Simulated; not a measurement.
Relaxation path of C3H12Si2 (intended: SMILES CC(C)([SiH3])[SiH3]) (positions of C2 and Si4 exchanged). Level of theory: PBE-D3(BJ)/def2-TZVP, restricted.

Starting geometry, after the exchange (Si4 now sits at the centre):
```xyz
17

C     -0.0796    -0.9559     1.2958
C     -1.5116     0.9840    -0.1252
C      0.0632    -1.0562    -1.2164
Si    -0.0011    -0.1306     0.0052
Si     1.5275     0.9661     0.0482
H     -0.9849    -1.6008     1.2922
H     -0.1265    -0.2923     2.1866
H      0.8126    -1.6114     1.3948
H      0.1203    -0.4657    -2.1567
H     -0.8396    -1.7029    -1.2640
H      0.9579    -1.7135    -1.1614
H     -2.7278     0.1585    -0.1614
H     -1.5654     1.8804     1.0394
H     -1.4292     1.7847    -1.3560
H      1.4590     1.8625     1.2120
H      2.7301     0.1262     0.1501
H      1.5952     1.7668    -1.1834
```
Charge 0, spin multiplicity 1.

Energy above the end point at the optimiser's evaluations (trial steps that it rejected included):

(evaluation, kcal/mol): (1, 221.85); (2, 70.94); (3, 22.13); (4, 3.82); (5, 0.15); (6, 0.03); (7, 0.00); (8, 0.00)

Distances along the way (Å):

```tsv
evaluation	C1–C2	C2–C3	C2–Si5	Si4–H12
1	2.80	2.80	3.04	2.75
2	2.93	2.93	3.25	2.54
3	3.04	3.04	3.36	2.40
5	3.08	3.08	3.52	2.50
6	3.09	3.09	3.48	2.49
8	3.09	3.09	3.47	2.50
```

Outcome: the exchange is not undone; the bond lengths adjust and it settles into the isomer that the exchange set up, SMILES C[Si](C)(C)[SiH3]; minimum (C3v). The intended structure (SMILES CC(C)([SiH3])[SiH3]) lies 26.8 kcal/mol higher at this level.
